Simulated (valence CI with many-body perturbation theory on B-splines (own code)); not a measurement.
**Questions on Cm XIV**

Level of theory: configuration interaction combined with many-body perturbation theory (CI+MBPT): five valence electrons over a frozen Dirac-Fock core [Xe] 4f14 5d10, a basis of 7 s, 7 p, 7 d, 7 f, 4 g, 2 h functions for each j, with the one-electron correlation potential Σ1, the two-electron term Σ2, the three-electron term Σ3, Breit, model QED; selected CI, second order for the rest, scaled by the run's own slope (own B-spline code, finite nucleus).

No measured spectrum was set against this ion. As an estimate, terms of the open shell hold to a few per cent of their energy, and close levels can change places; configurations with another count of f electrons can be misplaced by thousands of cm⁻¹. Among the levels kept, up to 1600 cm⁻¹ of a level comes from second order outside the variational space, and about a tenth of that is noise between levels of different J, which matters for small intervals.

Levels are named by their leading jj configuration (3d3/2^4 stands for four electrons in 3d with j = 3/2), which in mixed levels can hold well under half, so a name can repeat and another be missing.

Rates and lifetimes use the calculated energies. Strong lines usually hold to 10 to 20 %, long lifetimes can be off by a factor of two.

Problem. What is the ground level?

Solution. (5f5/2 6s^2 6p1/2^2) J=5/2, composition 37 % 5f6s²6p² ²F° + 32 % 5f6s²6p² ⁴G° + 13 % 5f6s²6p² ²D°, g = 0.849.

Problem. Among levels below 385840 cm⁻¹, which E1 lines absorb most strongly from the ground level?

Solution. to (5f5/2^2 5f7/2 6s 6p1/2) J=5/2 at 26.59 nm, f = 0.0905; to (5f5/2^3 6s 6p1/2) J=5/2 at 27.04 nm, f = 0.0256; to (5f5/2^2 5f7/2 6s 6p1/2) J=3/2 at 25.96 nm, f = 0.0171.

Problem. How well does LS coupling describe the low levels?

Solution. Among the lowest 20 levels the leading LS term, summed over configurations, holds 40 % on average. For single configurations the figures are 38 % in LS and 87 % in jj coupling. Terms mix most in the J = 9/2 level at 88551 cm⁻¹, where the leading one holds 26 %.

Problem. What is the ionisation energy?

Solution. 223.73 eV; NIST lists 235 ± 12 eV (theoretical).

Problem. Where does the other parity begin?

Solution. At (5f5/2^2 6s 6p1/2^2) J=7/2, 272700 cm⁻¹.

The run behind this took 20 min (wall time) on one thread of Intel Xeon at 2.3 GHz. The host was shared with other jobs, which can slow a run.
